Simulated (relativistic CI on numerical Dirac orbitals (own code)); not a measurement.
Slater and spin-orbit integrals, Cn LXXIV

Computed by Dirac-Coulomb-Breit CI, separate exchange-only KLI orbitals for each configuration, QED by a radiative potential, unscaled Slater integrals (own radial code, finite nucleus).

Slater integrals F^k, G^k are unscaled and averaged over j, outside the closed core [Ar] 3d10; ζ comes from projecting the Hamiltonian with its Breit term on Σ l·s of the shell.

- 4s²4p⁶4d³: F^2(4d,4d) = 424220, F^4(4d,4d) = 288910, ζ(4d) = 517300 cm⁻¹; <r>(4d) = 0.2329, <r^2>(4d) = 0.06224 (bohr units).
- 4s²4p⁶4d²4f: F^2(4d,4d) = 424030, F^4(4d,4d) = 288780, ζ(4d) = 516900, F^2(4d,4f) = 430630, F^4(4d,4f) = 278030, G^1(4d,4f) = 402750, G^3(4d,4f) = 288680, G^5(4d,4f) = 215520, ζ(4f) = 117540 cm⁻¹; <r>(4d) = 0.233, <r^2>(4d) = 0.06231, <r>(4f) = 0.2119, <r^2>(4f) = 0.05048 (bohr units).
- 4s²4p⁵4d⁴: ζ(4p) = 4.9042e+06, F^2(4d,4d) = 424200, F^4(4d,4d) = 288890, F^2(4p,4d) = 422810, G^1(4p,4d) = 513950, G^3(4p,4d) = 329460, ζ(4d) = 516560 cm⁻¹; <r>(4p) = 0.2302, <r^2>(4p) = 0.0606, <r>(4d) = 0.2329, <r^2>(4d) = 0.06224 (bohr units).

Question: Give the Racah parameters of the d shell in 4s²4p⁶4d³.

Answer: B = F²/49 − 5F⁴/441 = 5382 cm⁻¹ and C = 35F⁴/441 = 22929 cm⁻¹.

Averages of the first 10 configurations, taken without configuration mixing, which lowers the lowest level and can move excited configurations by several eV; other configurations of the list can lie among them:

| Configuration | Parity | States | Average energy above the lowest level (eV) |
| --- | --- | --- | --- |
| 4s²4p⁶4d³ | even | 120 | 292.4 |
| 4s²4p⁶4d²4f | odd | 630 | 752.9 |
| 4s²4p⁵4d⁴ | odd | 1260 | 1018.6 |
| 4s4p⁶4d⁴ | even | 420 | 1867.1 |
| 4s4p⁶4d³4f | odd | 3360 | 2323.3 |
| 4s²4p⁶4d4f5s | odd | 280 | 2212.1 |
| 4s²4p⁶4d²5s | even | 90 | 1752.8 |
| 4s²4p⁶4d²5p | odd | 270 | 2134.9 |
| 4s²4p⁵4d³5s | odd | 1440 | 2476.3 |
| 4s²4p⁶4d²5d | even | 450 | 2475.9 |

The calculation behind this took 1.4 s on one thread of Arm Neoverse V2. The host was shared with other jobs.
